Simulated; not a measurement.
Results of a calculation; reference values are marked as such.
Species: Mt. Configuration: [Rn] 5f11 6d9 7s1 7p2 (a chosen configuration; the ground configuration is not known). Level of theory: scalar-relativistic Kohn-Sham, PBE, spin-polarised, spherical densities, point nucleus; open shells are filled with parallel spins first (spin-orbit coupling, left out, can overturn this in heavy ions) (a radial shooting solver on a logarithmic mesh with Libxc functionals).

Unscreened Slater integrals over Kohn-Sham orbitals (hartree). They are taken over the spin-up orbitals.

F0(7p,7p): 0.24097
F2(7p,7p): 0.12870
F0(7p,7s): 0.28325
G1(7p,7s): 0.13637
F0(7p,6d): 0.29919
F2(7p,6d): 0.097076
G1(7p,6d): 0.046063
G3(7p,6d): 0.035534
F0(7p,6p): 0.30879
F2(7p,6p): 0.065179
G0(7p,6p): 0.0093252
G2(7p,6p): 0.012945
F0(7s,7s): 0.37386
F0(7s,6d): 0.42426
G2(7s,6d): 0.14298
F0(7s,6p): 0.45490
G1(7s,6p): 0.050169
F0(6d,6d): 0.52849
F2(6d,6d): 0.28024
F4(6d,6d): 0.18781
F0(6d,6p): 0.60686
F2(6d,6p): 0.29810
G1(6d,6p): 0.33460
G3(6d,6p): 0.21114
F0(6p,6p): 0.74720
F2(6p,6p): 0.40947

Derived for the open shells (J is the average intra-shell exchange parameter used in DFT+U). 6d: Racah B = F2/49 - 5 F4/441 = 0.003590 hartree, C = 35 F4/441 = 0.01491 hartree, C/B = 4.15, F4/F2 = 0.670, J = (F2 + F4)/14 = 0.03343 hartree. 7p: J = F2/5 = 0.02574 hartree.

Cost: the calculation behind this took 0.55 s (wall time) on one thread (processor not recorded).
